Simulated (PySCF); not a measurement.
Al2(mu-OH)2(Me)4 (C4H14Al2O2), SMILES [CH3][Al]([OH])[CH3].[CH3][Al]([OH])[CH3] (of the two monomers; the molecule is their bridged dimer), neutral, multiplicity 1.

The structure is a stationary point at PBE0-D3(BJ)/def2-SVP. The isomer is the one that the SMILES or the coordinates give; other isomers of the formula were not compared. One conformer was computed; it need not be the lowest.

These are C-PCM-B3LYP/def2-SVP run with PySCF 2.14.0 values and carry that method's errors.

The values are the electrostatic part of the solvation free energy, E(continuum) − E(gas) at the gas-phase geometry, in a cavity of scaled van der Waals radii (PySCF's table); cavitation and dispersion terms are not included. A continuum can't describe solvent molecules that bind to the metal. In vacuum the orbital gap is 7.15 eV. The dipole moment in vacuum is 0.00 D.

| solvent | ε | ΔG(elec) (kcal/mol) | dipole (D) | gap (eV) |
|---|---|---|---|---|
| water | 78.36 | -7.3 | 0.00 | 7.43 |
| N,N-dimethylformamide | 37.22 | -7.2 | 0.00 | 7.43 |
| toluene | 2.37 | -4.1 | 0.00 | 7.32 |
